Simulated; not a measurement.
All-electron atom: Pm2+ in [Kr] 4d10 4f5 5s1 5p6 6s1 (not the ground configuration).

All-electron calculation, scalar-relativistic Kohn-Sham, PBE, spin-polarised, spherical densities, finite nucleus; open shells are filled with parallel spins first (spin-orbit coupling, left out, can overturn this in heavy ions); Fermi nuclear charge, rms radius 4.962 fm. Program: a radial shooting solver on a logarithmic mesh with Libxc functionals.

Energy parts (eV):
| part | energy |
|---|---|
| total | -272603.82 |
| kinetic | 290724.85 |
| electron-nucleus | -661731.76 |
| Hartree | 104614.86 |
| exchange-correlation | -6211.78 |

Orbitals (lengths in bohr, moments of r in powers of bohr; r(max) is where P^2 peaks):
orbital  occ.  eigenvalue (eV)      <r>   r(max)      <r^2>
1s up       1        -45037.11  0.02318  0.01479  0.0007317
1s down     1        -45037.00  0.02318  0.01479  0.0007317
2s up       1        -7338.422  0.09896  0.08380    0.01156
2s down     1        -7338.337  0.09896  0.08380    0.01156
2p up       3        -6555.900  0.08710  0.06761   0.009261
2p down     3        -6555.819  0.08710  0.06761   0.009260
3s up       1        -1615.345   0.2606   0.2386    0.07758
3s down     1        -1613.767   0.2604   0.2386    0.07748
3p up       3        -1369.575   0.2588   0.2338    0.07765
3p down     3        -1368.002   0.2587   0.2337    0.07753
3d up       5        -1032.488   0.2363   0.1918    0.06572
3d down     5        -1031.260   0.2361   0.1917    0.06557
4s up       1        -337.8775   0.5933   0.5522     0.3972
4s down     1        -333.8033   0.5929   0.5520     0.3967
4p up       3        -257.2874   0.6283   0.5764     0.4490
4p down     3        -253.1774   0.6278   0.5761     0.4481
4d up       5        -143.4401   0.6889   0.6031     0.5507
4d down     5        -139.2345   0.6881   0.6025     0.5495
4f up       5         -22.4586   0.9772   0.6367      1.244
4f down     0         -18.3887    1.012   0.6365      1.363
5s up       1         -61.6506    1.412    1.279      2.238
5s down     0         -58.1302    1.433    1.290      2.304
5p up       3         -41.5912    1.627    1.439      2.992
5p down     3         -38.6919    1.660    1.461      3.116
5d up       0         -17.4822    2.349    1.927      6.377
5d down     0         -15.6655    2.416    1.981      6.727
6s up       1         -16.0528    3.428    3.134      13.10
6s down     0         -14.5772    3.441    3.174      13.19
6p up       0         -11.7600    4.112    3.743      18.86

The highest occupied level is 6s up at -16.053 eV. The configuration is held as typed, so some empty levels lie below it. The electron density at the nucleus is 5.136e+05 e/bohr^3 (large components only). Summed over all electrons, <r^2> = 50.23 bohr^2, which gives a Langevin (diamagnetic) susceptibility term of -39.8 x 10^-6 cm^3/mol. The spin density at the nucleus is 263.9 e/bohr^3 (1s 0.9, 2s -0.1, 3s -8.4, 4s -0.1, 5s 233.9, 6s 37.7).

Run time: the calculation behind this took 0.25 s of wall time on one thread (processor not recorded).
